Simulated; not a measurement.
A set of 12 reactions (redistribution), with CCSD(T)/CBS values in kJ/mol:

| reaction | ΔE |
| --- | --- |
| `[CH3][GeH2][SiH2]Cl` + `[NH2][AlH][SiH2]S` → `[NH2][AlH][SiH2][SiH2]Cl` + `[CH3][GeH2][SH]` | 4.8 |
| `CO[Si](C)(N)Cl` + `N[SiH](F)CO` → `CO[Si](C)(O)Cl` + `NC[SiH](N)F` | -69.0 |
| `[KH]` + `C[N](C)[In]([OH])[Cl]` → `C[N](C)[K]` + `[OH][InH][Cl]` | -32.1 |
| `[CH3][Al]([SH])[Br]` + `[OH][SnH2][OH]` → `[CH3][Al]([OH])[SH]` + `[OH][SnH2][Br]` | -52.4 |
| `C[Si](F)(F)[SiH3]` + `[F][Ga]([F])[Cl]` → `C[Si](F)(F)Cl` + `[F][Ga]([F])[SiH3]` | -58.0 |
| `[Cl][Sn][Cl]` + `ClC1(Br)O[SiH2]1` → `[Cl][Sn][Br]` + `ClC1(Cl)O[SiH2]1` | -8.7 |
| `[CH3][GeH]([F])[SH]` + `B[SiH](O)[SiH3]` → `[BH2][GeH]([CH3])[F]` + `O[SiH]([SiH3])S` | -18.9 |
| `C[SiH2]Br` + `Cl[SiH2][NH][GeH3]` → `C[SiH2][NH][GeH3]` + `Cl[SiH2]Br` | 24.0 |
| `C[Si](C)(C)N` + `C[SiH2][B](N)[AlH2]` → `C[Si](C)(N)N` + `C[SiH2][B](C)[AlH2]` | 74.1 |
| `NB(O[SiH3])O[SiH3]` + `[CH3][Zn][NH2]` → `CB(N)O[SiH3]` + `[NH2][Zn][O][SiH3]` | 34.1 |
| `[SiH3]O[SiH](S)Cl` + `BBO` → `B[SiH](Cl)O[SiH3]` + `OBS` | -9.9 |
| `N[SiH](Cl)O[SiH3]` + `O=C[SiH2][SiH3]` → `O=C[SiH](Cl)O[SiH3]` + `N[SiH2][SiH3]` | 28.2 |

Computed with an electronic-structure code on PBE0-D4/def2-TZVP structures; ΔE is electronic, products minus reactants. CCSD(T)/CBS is the MP2 limit (def2-TZVPP, def2-QZVPP) plus CCSD(T) − MP2 in def2-TZVPP, frozen cores. This one scheme is used for every species. Functionals use def2-TZVPP. B3LYP here is the variant with VWN-RPA as its local correlation; programs differ in this. Elements past krypton have def2 core potentials. For Br, Ga, Ge, In, K, Sn outer-core shells are correlated without core-valence functions, which leaves a few kJ/mol of doubt a bond. Scalar relativity is left out up to krypton. Each species was taken in one conformer, which may not be the lowest.

**Question.** Give the mean, mean absolute and largest difference (level minus CCSD(T)/CBS, kJ/mol) for: r2SCAN-D4, ωB97M-V, PBE, r2SCAN, PBE0, B3LYP, HF/def2-TZVPP, MP2/def2-TZVPP, SCS-MP2/def2-TZVPP, HF/def2-QZVPP, SCS-MP2/def2-QZVPP, HF/CBS(def2), MP2/CBS(def2), CCSD/CBS(def2). (Best estimate.)

**Answer.** Computed: 
```json
{"level": "r2SCAN-D4", "mean": "-0.1", "mean absolute": "3.2", "largest": "-10.4"}
{"level": "ωB97M-V", "mean": "0.9", "mean absolute": "2.0", "largest": "8.0"}
{"level": "PBE", "mean": "0.8", "mean absolute": "4.0", "largest": "-10.1"}
{"level": "r2SCAN", "mean": "-0.4", "mean absolute": "3.3", "largest": "-12.3"}
{"level": "PBE0", "mean": "0.3", "mean absolute": "3.5", "largest": "-8.6"}
{"level": "B3LYP", "mean": "-0.2", "mean absolute": "3.4", "largest": "-10.3"}
{"level": "HF/def2-TZVPP", "mean": "-0.3", "mean absolute": "4.3", "largest": "14.8"}
{"level": "MP2/def2-TZVPP", "mean": "0.7", "mean absolute": "2.0", "largest": "4.6"}
{"level": "SCS-MP2/def2-TZVPP", "mean": "0.6", "mean absolute": "2.2", "largest": "7.1"}
{"level": "HF/def2-QZVPP", "mean": "-0.7", "mean absolute": "4.5", "largest": "14.5"}
{"level": "SCS-MP2/def2-QZVPP", "mean": "0.0", "mean absolute": "1.6", "largest": "-3.7"}
{"level": "HF/CBS(def2)", "mean": "-0.7", "mean absolute": "4.5", "largest": "14.5"}
{"level": "MP2/CBS(def2)", "mean": "-0.4", "mean absolute": "1.8", "largest": "-4.2"}
{"level": "CCSD/CBS(def2)", "mean": "-0.5", "mean absolute": "0.9", "largest": "-3.1"}
```

The largest T1 diagnostic in the set is 0.017, for `[KH]` (customary mark 0.02).

CCSD(T)/CBS is a level of theory with its own doubt, and the functionals carry their triple-zeta basis error, so these figures describe this set and don't rank the functionals.

Wall-clock times of runs on species here (2 to 16 atoms): PBE0-D4/def2-TZVPP single point (48 runs), 0.68 to 7.5 s each on 2 to 8 threads, plus one NVIDIA H100 GPU for 5 of the runs; B97M-V/def2-TZVPP single point (38 runs), 2.1 to 15 s each on 2 to 8 threads, plus one NVIDIA H100 GPU for one of the runs; wB97M-V/def2-TZVPP single point (48 runs), 2.6 to 19 s each on 2 to 8 threads, plus one NVIDIA H100 GPU for 5 of the runs; MP2/def2-QZVPP single point (42 runs), 4.2 to 41 s each on 2 to 8 threads, plus one NVIDIA H100 GPU for 5 of the runs; PBE0-D4/def2-TZVP relaxation (48 runs), 4.9 s to 4.2 min each on 2 to 8 threads, plus one NVIDIA H100 GPU for 5 of the runs; PBE0-D4/def2-TZVP vibrational analysis (37 runs), 10 s to 3.4 min each on 2 to 8 threads, plus one NVIDIA H100 GPU for one of the runs. They ran on various AMD EPYC, Arm Neoverse and Intel Xeon processors (where recorded). Some hosts and some GPUs were shared, and the program was a development build.
